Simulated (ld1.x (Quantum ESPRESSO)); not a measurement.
Varying the TM potential for americium (Am)

Base potential:

americium, norm-conserving Troullier–Martins (Kleinman–Bylander form), made with ld1.x (Quantum ESPRESSO) 7.5 (PBEsol, scalar-relativistic). Core [Xe] 4f14 5d10, reference 5f7 6s2 6p6 6d0 7s2 7p0. Waves: 6p (bound): rc 2.30 bohr; 6d (bound, empty): rc 2.55 bohr; 5f (bound): rc 0.95 bohr; 6s (bound): rc 1.50 bohr. Local part: the s channel. Core correction: a·sin(br)/r model core inside 0.55 bohr.

Occupied shells without a wave of their own: 7s. They enter only through the test configuration that unscreens the potential, and ld1.x also counts them in the model core charge.

Cutoffs, loose and tight: the cutoffs (Ry, on a coarse ladder) from which the occupation-weighted sum of valence levels, in a spherical-Bessel basis at the reference potential, stays within 10 and 1 mRy of its value at 400 Ry. They do not see the model core or the augmentation charge, which bear on the density cutoff. Test errors are all-electron minus pseudo excitation energies from the reference, over the configurations 5f7 6s2 6p6 6d0 7s1 7p0; 5f7 6s2 6p6 6d0 7s0 7p0; 5f6 6s2 6p6 6d0 7s0 7p0; 5f6 6s2 6p6 6d1 7s2 7p0; 5f8 6s2 6p6 6d0 7s0 7p0; 5f6 6s2 6p6 6d1 7s1 7p0; 5f6 6s2 6p6 6d0 7s2 7p0. A dash means not determined; rows that change the core or the reference have their own tests.

With those shells counted twice in exchange and correlation these files are broken, and their errors move erratically; no question is asked of them.

```tsv
change	outcome	cutoff, loose	cutoff, tight	bound ghosts	largest test error (meV)
base	generated	200 Ry	260 Ry	none	-1130
wave 6p (bound): rc 2.30 bohr becomes 6p (bound): rc 2.36 bohr	generated	200 Ry	260 Ry	none	-1121
wave 5f (bound): rc 0.95 bohr becomes 5f (bound): rc 1.08 bohr	generated	160 Ry	200 Ry	none	-1135
wave 6d (bound): rc 2.55 bohr becomes 6d (bound): rc 3.34 bohr	generated	200 Ry	260 Ry	none	-1130
functional PBE	generated	200 Ry	260 Ry	none	-900
all radii but the core radius scaled by about 1.36 (s 2.04, p 3.12, d 3.46, f 1.28 bohr)	failed: run_pseudo: Errors in PS-KS equation	–	–	–	–
reference 5f6.5 6s2 6p6 6d0.5 7s2 7p0	generated	200 Ry	260 Ry	none	-1495
```

Cost: 7 timed runs behind this (1 unconverged or failed) lasted 1.1 to 3.9 s of wall time each (median 2.6 s), on one thread (processor not recorded).
